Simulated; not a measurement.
All-electron atom: Es in [Rn] 5f11 7s1 6d1 (not the ground configuration).

All-electron calculation, scalar-relativistic Kohn-Sham, r2SCAN, spin-polarised, spherical densities, finite nucleus; open shells are filled with parallel spins first (spin-orbit coupling, left out, can overturn this in heavy ions); meta-GGA in the generalised Kohn-Sham scheme; Fermi nuclear charge, rms radius 5.85 fm (estimated from 0.836 A^(1/3) + 0.57 fm). Program: a radial shooting solver on a logarithmic mesh with Libxc functionals.

Energy parts (eV):
| part | energy |
|---|---|
| total | -919704.11 |
| kinetic | 1117724.33 |
| electron-nucleus | -2361624.27 |
| Hartree | 338898.98 |
| exchange-correlation | -14703.15 |

Orbitals (lengths in bohr, moments of r in powers of bohr; <r^-3> diverges for s and p1/2; r(max) is where P^2 peaks):
orbital  occ.  eigenvalue (eV)   <1/r>  <r^-3>    r(max)       <r^4>
1s up       1        -139135.7   140.8       -  0.007063   1.313e-07
1s down     1        -139135.7   140.8       -  0.007063   1.313e-07
2s up       1        -26814.31   33.28       -   0.04295  0.00001729
2s down     1        -26814.30   33.28       -   0.04295  0.00001729
2p up       3        -21651.28   26.56   65370   0.03756  0.00001709
2p down     3        -21651.26   26.56   65370   0.03756  0.00001709
3s up       1        -6941.750   12.18       -    0.1222   0.0006069
3s down     1        -6941.169   12.18       -    0.1222   0.0006068
3p up       3        -5528.438   10.32   16360    0.1268   0.0007704
3p down     3        -5527.818   10.32   16360    0.1268   0.0007703
3d up       5        -4434.594   9.471    1685    0.1042   0.0006030
3d down     5        -4434.115   9.472    1685    0.1042   0.0006029
4s up       1        -1849.900   5.332       -    0.2712     0.01179
4s down     1        -1849.627   5.330       -    0.2712     0.01180
4p up       3        -1388.318   4.600    4475    0.2933     0.01702
4p down     3        -1388.154   4.599    4473    0.2933     0.01702
4d up       5        -969.5144   4.147   426.7    0.2958     0.02101
4d down     5        -969.2994   4.147   426.5    0.2959     0.02100
4f up       7        -544.0490   3.804   97.89    0.2540     0.02171
4f down     7        -543.5705   3.804   97.86    0.2541     0.02167
5s up       1        -423.9338   2.444       -    0.5548      0.1975
5s down     1        -422.3629   2.450       -    0.5542      0.1963
5p up       3        -277.6087   2.085    1125    0.6197      0.3323
5p down     3        -275.4464   2.091    1132    0.6188      0.3303
5d up       5        -134.9057   1.753   90.43    0.6909      0.6436
5d down     5        -132.3484   1.757   91.00    0.6897      0.6431
5f up       7          -5.2584   1.178   10.57    0.8448       7.348
5f down     4          -2.8416   1.166   10.39    0.8456       8.436
6s up       1         -59.7456   1.038       -     1.166       4.894
6s down     1         -57.7490   1.030       -     1.169       5.014
6p up       3         -25.7075  0.7929   166.9     1.419       14.21
6p down     3         -24.2233  0.7883   163.5     1.425       14.07
6d up       1          -0.9234  0.3452   2.662     2.443        1060
7s up       1          -4.5852  0.3175       -     3.296       475.7
7s down     0          -2.4698  0.3079       -     3.353       636.7

The highest occupied level is 6d up at -0.923 eV. The configuration is held as typed, so some empty levels lie below it. The spin density at the nucleus is 216.8 e/bohr^3 (1s 1.1, 2s -1.4, 3s -22.0, 4s 29.3, 5s -81.1, 6s 62.8, 7s 228.1). The electron density at the nucleus is 1.255e+07 e/bohr^3 (large components only). Spin moment in Bohr magnetons: 5. Summed over all electrons, <r^2> = 92.54 bohr^2, which gives a Langevin (diamagnetic) susceptibility term of -73.3 x 10^-6 cm^3/mol. The density falls to 0.001 e/bohr^3 at r = 4.96 bohr.

The calculation behind this needed 0.38 s (wall time) on one thread (processor not recorded).
